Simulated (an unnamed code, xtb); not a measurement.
One start relaxed at several levels (xtb for GFN2-xTB, else the unnamed code in def2-TZVP with def2 ECPs; correlated levels with the program's default frozen cores; the unnamed code runs restricted): [SbI2]+ (intended: SMILES [I][Sb+][I]), every atom displaced at random, sigma 0.10 A.

```xyz
3

Sb    -0.4352     0.9868    -0.2740
I     -1.7035    -1.4032    -0.1721
I      2.1387     0.4164     0.4461
```
Charge +1, spin multiplicity 1.

MP2 started from a stationary point reached with PBE0/def2-TZVP with def2 ECPs. Bonds are judged by distance (1.2 times the sum of covalent radii, 1.32 for bridging hydrogen, 1.5 where pieces are held stiffly; atoms across a flat four-ring of two O, N, S or halogen bridges, and doubly bridged s-block atoms, are not joined).

```json
[
 {"level": "GFN2-xTB", "first stationary point": "minimum", "lowering from it (kcal/mol)": "0.0", "final structure": "same bonds", "point group": "C2v", "I–Sb bonds (Å)": "2.674", "lowest mode (cm⁻¹)": "65", "rough cost (core-s, shared machine)": "-"},
 {"level": "PBE", "first stationary point": "minimum", "lowering from it (kcal/mol)": "0.0", "final structure": "same bonds", "point group": "C2v", "I–Sb bonds (Å)": "2.648", "lowest mode (cm⁻¹)": "66", "rough cost (core-s, shared machine)": "30"},
 {"level": "PBE0", "first stationary point": "minimum", "lowering from it (kcal/mol)": "0.0", "final structure": "same bonds", "point group": "C2v", "I–Sb bonds (Å)": "2.614", "lowest mode (cm⁻¹)": "71", "rough cost (core-s, shared machine)": "90"},
 {"level": "MP2", "first stationary point": "minimum", "lowering from it (kcal/mol)": "0.0", "final structure": "same bonds", "point group": "C2v", "I–Sb bonds (Å)": "2.593", "lowest mode (cm⁻¹)": "73", "rough cost (core-s, shared machine)": "200 (from a pre-relaxed start)"}
]
```
